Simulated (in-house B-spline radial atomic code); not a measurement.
Whole-atom quantities along the 75-electron series, configuration [Xe] 4f14 5d7. Breit and QED terms are first order and not part of the total energy; the density at the nucleus is averaged over the nuclear charge. Computed with a B-spline radial code for spherical atoms: Dirac-Hartree-Fock, average of the configuration, finite nuclei.

| ion | Z | E/Z² (Eh) | Σ<r²> (bohr²) | n(0)/Z³ (bohr⁻³) | Lamb diamagnetic shielding (ppm) | repulsion over attraction | Breit energy (eV) | self-energy (eV) | vacuum polarisation (eV) | Dirac less non-relativistic energy (Eh) |
| --- | --- | --- | --- | --- | --- | --- | --- | --- | --- | --- |
| Ir2+ | 77 | -3.0099 | 42.138 | 3.6357 | 10314 | 0.14694 | 527.23 | 444.58 | -83.672 | -1040.6 |
| Pt3+ | 78 | ? | ? | ? | ? | ? | ? | ? | ? | ? |
| Au4+ | 79 | ? | ? | ? | ? | ? | ? | ? | ? | ? |
| Hg5+ | 80 | -3.0692 | 30.645 | 4.1091 | 10952.6 | 0.14341 | 603.2 | 516.91 | -101.63 | -1239.88 |
| Tl6+ | 81 | -3.0888 | 28.202 | 4.2876 | 11169.6 | 0.14215 | 630.28 | 543.2 | -108.39 | -1312.98 |
| Pb7+ | 82 | -3.1084 | 26.124 | 4.4712 | 11388.9 | 0.14086 | 658.27 | 570.65 | -115.56 | -1389.61 |
| Bi8+ | 83 | -3.128 | 24.325 | 4.667 | 11610.7 | 0.13954 | 687.21 | 599.31 | -123.18 | -1469.96 |
| Po9+ | 84 | -3.1475 | 22.747 | 4.865 | 11835 | 0.13821 | 717.11 | 629.23 | -131.27 | -1554.11 |
| At10+ | 85 | -3.1671 | 21.347 | 5.1019 | 12062.4 | 0.13686 | 748.01 | 660.46 | -139.91 | -1642.42 |
| Rn11+ | 86 | -3.1865 | 20.095 | 5.2731 | 12292 | 0.13551 | 779.89 | 693.04 | -148.94 | -1734.5 |
| Fr12+ | 87 | -3.2061 | 18.966 | 5.522 | 12525.2 | 0.13414 | 812.84 | 727.08 | -158.68 | -1831.27 |
| Ra13+ | 88 | -3.2256 | 17.943 | 5.7744 | 12761.5 | 0.13277 | 846.87 | 762.63 | -169.02 | -1932.53 |
| Ac14+ | 89 | -3.2451 | 17.01 | 6.0845 | 13001.6 | 0.13138 | 882.02 | 799.79 | -180.12 | -2038.76 |
| Th15+ | 90 | -3.2646 | 16.157 | 6.317 | 13244.4 | 0.13 | 918.25 | 838.59 | -191.7 | -2149.36 |
| Pa16+ | 91 | -3.2842 | 15.372 | 6.6866 | 13492 | 0.12861 | 955.73 | 879.17 | -204.34 | -2265.82 |
| U17+ | 92 | -3.3037 | 14.648 | 6.9182 | 13741.9 | 0.12723 | 994.3 | 921.56 | -217.36 | -2386.64 |
| Np18+ | 93 | ? | ? | ? | ? | ? | ? | ? | ? | ? |
| Pu19+ | 94 | -3.3431 | 13.356 | 7.6176 | 14256.1 | 0.12444 | 1075.32 | 1012.42 | -246.52 | -2646.35 |
| Am20+ | 95 | -3.3629 | 12.778 | 8.0073 | 14519.8 | 0.12305 | 1117.78 | 1061.02 | -262.58 | -2785.22 |
| Cm21+ | 96 | -3.3828 | 12.238 | 8.512 | 14789.4 | 0.12164 | 1161.68 | 1111.88 | -280.02 | -2931.06 |
| Bk22+ | 97 | -3.4027 | 11.733 | 8.9704 | 15063.1 | 0.12025 | 1206.92 | 1165.02 | -298.37 | -3082.99 |

Task: Fill in the row of Pt3+.

Result: E/Z² (Eh): -3.0297; Σ<r²> (bohr²): 37.268; n(0)/Z³ (bohr⁻³): 3.7843; Lamb diamagnetic shielding (ppm): 10525; repulsion over attraction: 0.14582; Breit energy (eV): 551.7; self-energy (eV): 467.65; vacuum polarisation (eV): -89.3; Dirac less non-relativistic energy (Eh): -1103.83.

Task: Fill in the row of Au4+.

Result: E/Z² (Eh): -3.0495; Σ<r²> (bohr²): 33.589; n(0)/Z³ (bohr⁻³): 3.945; Lamb diamagnetic shielding (ppm): 10737.8; repulsion over attraction: 0.14464; Breit energy (eV): 577.01; self-energy (eV): 491.75; vacuum polarisation (eV): -95.285; Dirac less non-relativistic energy (Eh): -1170.23.

Task: Fill in the row of Np18+.

Result: E/Z² (Eh): -3.3235; Σ<r²> (bohr²): 13.978; n(0)/Z³ (bohr⁻³): 7.3543; Lamb diamagnetic shielding (ppm): 13997.8; repulsion over attraction: 0.12582; Breit energy (eV): 1034.24; self-energy (eV): 965.98; vacuum polarisation (eV): -231.77; Dirac less non-relativistic energy (Eh): -2514.24.

Task: With what power of Z does the column «self-energy (eV)» change over this range?

Result: A fit of the logarithm of its size against log Z from Z = 77 to 97 has slope 4.17. One-loop self-energy scales as Z⁴F(Zα), where F varies slowly.

Time and hardware: 42 timed runs behind this took 0.07 to 4 s of wall time each (median 0.51 s), on one thread (processor not recorded).
